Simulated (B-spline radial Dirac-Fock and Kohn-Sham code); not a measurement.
Total and shell-resolved photoionisation of N⁵⁺

System: the N⁵⁺ ion, 1s2.

Method: Dirac-Hartree-Slater photoionisation with all multipoles and Dirac-Fock thresholds. Computed with a radial B-spline solver.

Computed thresholds (eV): K 550.8.

```csv
photon energy (eV),total (b),K (%)
670,207400,100.0
695,188500,100.0
801,129800,100.0
978,76080,100.0
1230,40700,100.0
1840,13140,100.0
2380,6278,100.0
3140,2779,100.0
4310,1074,100.0
5870,417.1,100.0
7900,164.9,100.0
9390,95.28,100.0
17400,13.01,100.0
19500,8.982,100.0
23300,5.028,100.0
29100,2.431,100.0
35400,1.277,100.0
56900,0.2655,100.0
68500,0.1432,100.0
97200,0.04477,100.0
```

Q: With what power of the photon energy does the total fall between 68500 and 97200 eV?

A: As E^-3.32. The non-relativistic Born limit for an s electron far above threshold is E^-3.5; near threshold and at relativistic energies the fall is slower.

Run: 0.32 s of CPU time on 1 thread of Neoverse-N1 (shared host), peak memory 0.40 GiB.
